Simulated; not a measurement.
Reaction (formal exchange of groups at the Si–C bond): `OC(F)([SiH3])CF` + `C[SiH2]BN` → `C[SiH]([SiH3])BN` + `OC(F)CF`

Isolated molecules relaxed with PBE0-D4/def2-TZVP; ΔE leaves out vibrations. CCSD(T)/CBS adds triple-zeta CCSD(T) − MP2 to the extrapolated MP2 energy (def2 sets, frozen cores). Functionals use def2-TZVPP. Each species was taken in one conformer, which may not be the lowest.

```tsv
level	ΔE (kJ/mol)
ωB97X-V	-34.5
PBE	-45.0
PBE0	-46.4
HF/def2-TZVPP	-34.7
CCSD/def2-TZVPP	-36.9
CCSD(T)/def2-TZVPP	-37.0
HF/def2-QZVPP	-34.0
HF/CBS(def2)	-33.9
```

What does CCSD(T)/CBS give? (Best estimate.)

The calculation gave: -35.1 kJ/mol. The listed levels differ from it by 0.6, -9.9, -11.3, 0.4, -1.8, -1.9, 1.1, 1.2 kJ/mol.

Largest T1 diagnostic among the species: 0.013.

CCSD(T)/CBS has its own doubt, a few kJ/mol and more with outer-core shells, so smaller differences from it don't rank the levels.

Wall times of runs on species here (9 to 15 atoms): PBE0-D4/def2-TZVPP single point (4 runs), 2.8 to 4.2 s each; CCSD(T)/def2-TZVPP single point (4 runs), 2.3 to 16 min each. They ran on 2 to 4 threads of Arm Neoverse V2. The hosts were shared, so the times are rough. The program was a development build.
